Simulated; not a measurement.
Consider the redistribution: `B[O][Al]([OH])[F]` + `O[CH2][ZnH]` → `[OH][Al]([F])[ZnH]` + `BOCO`.

Computed with an electronic-structure code on PBE0-D4/def2-TZVP structures; ΔE is electronic, products minus reactants. CBS: MP2 limit from def2 TZ/QZ plus the TZ coupled-cluster correction, frozen cores. Functionals use def2-TZVPP. Scalar relativity is left out up to krypton. Each species was taken in one conformer, which may not be the lowest.

Problem. Is it downhill or uphill in electronic energy at CCSD(T)/CBS, and by how much? (An estimate is asked.)

Solution. The calculation gave: Uphill: ΔE = +93.5 kJ/mol.

Problem. What do these levels give: r2SCAN-D4, r2SCAN0, BHLYP, CAM-B3LYP, LC-ωPBE, HF/def2-SVP? (Best estimate.)

Solution. The program gave: r2SCAN-D4 93.6, r2SCAN0 90.3, BHLYP 87.7, CAM-B3LYP 88.4, LC-ωPBE 87.1, HF/def2-SVP 71.7 kJ/mol.

Problem. What do rigid-rotor, harmonic-oscillator terms from PBE0-D4/def2-TZVP frequencies (298.15 K, 1 bar) make of the CCSD(T)/CBS value? (An estimate is asked.)

Solution. The program gave: ΔZPE = +9.0 kJ/mol, ΔH = +100.4 kJ/mol, ΔS = -16 J/(mol·K), ΔG = +105.3 kJ/mol.

Largest T1 diagnostic among the species: 0.015.

Leaving LDA and LC-ωPBE aside and taking each functional with its dispersion term where it has one, the values, not all of them listed here, spread over 20.0 kJ/mol, from PBE-D4 to r2SCAN-D4. LDA lies −3.7 kJ/mol from PBE without D4. In def2-TZVPP, CCSD(T) changes the Hartree–Fock value by +7.6 kJ/mol (the triples alone add −1.2 kJ/mol) and MP2 changes it by +22.3 kJ/mol. At CCSD(T), def2-SVP lies −18.8 kJ/mol from the extrapolated value and def2-TZVPP −3.3 kJ/mol.

Wall-clock times of runs on species here (6 to 9 atoms): PBE-D4/def2-TZVPP single point (4 runs), 2.4 to 3.1 s each; PBE0-D4/def2-TZVPP single point (4 runs), 3 to 3.7 s each; PBE0-D4/def2-TZVP relaxation (4 runs), 21 to 62 s each; PBE0-D4/def2-TZVP vibrational analysis (4 runs), 85 s to 2.1 min each. They ran on 2 threads of Arm Neoverse V1 or Intel Xeon Platinum 8375C. The hosts were shared, and the program was a development build.
